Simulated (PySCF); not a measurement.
C₂H₆BF₃O, neutral, multiplicity 1.

```xyz
13

B     -0.8664     0.0263     0.0000
F     -0.8314     1.3931     0.0000
F     -1.2845    -0.5542     1.1586
F     -1.2845    -0.5542    -1.1586
C      1.5185    -0.0077     1.2054
O      0.8309    -0.3821     0.0000
C      1.5185    -0.0077    -1.2054
H      1.6402     1.0947     1.2558
H      0.8872    -0.3578     2.0394
H      2.5062    -0.5091     1.2285
H      2.5062    -0.5091    -1.2285
H      1.6402     1.0947    -1.2558
H      0.8872    -0.3578    -2.0394
```
Charge 0, spin multiplicity 1.

The structure is a stationary point at PBE-D3(BJ)/def2-SVP. The isomer is the one that the SMILES or the coordinates give; other isomers of the formula were not compared.

Method: PBE/pcSseg-1 (PySCF). Non-relativistic, no solvent.

Problem. Give the absolute GIAO shielding of each atom: isotropic value and principal components (ppm). (Estimate from the structure and the level; the computed values follow.)

Solution. 
| atom | σ(iso) | σ11 | σ22 | σ33 | span |
|---|---|---|---|---|---|
| B1 | 93.0 | 80.7 | 97.8 | 100.6 | 19.9 |
| F2 | 330.3 | 273.0 | 335.6 | 382.3 | 109.3 |
| F3 | 325.3 | 259.5 | 335.1 | 381.4 | 121.9 |
| F4 | 325.3 | 259.5 | 335.1 | 381.4 | 121.9 |
| C5 | 115.0 | 82.5 | 84.7 | 177.8 | 95.3 |
| O6 | 272.9 | 237.2 | 255.1 | 326.4 | 89.2 |
| C7 | 115.0 | 82.5 | 84.7 | 177.8 | 95.3 |
| H8 | 27.7 | 24.1 | 25.9 | 33.1 | 9.0 |
| H9 | 26.7 | 22.0 | 26.0 | 32.0 | 10.0 |
| H10 | 27.9 | 24.4 | 25.4 | 33.8 | 9.3 |
| H11 | 27.9 | 24.4 | 25.4 | 33.8 | 9.3 |
| H12 | 27.7 | 24.1 | 25.9 | 33.1 | 9.0 |
| H13 | 26.7 | 22.0 | 26.0 | 32.0 | 10.0 |
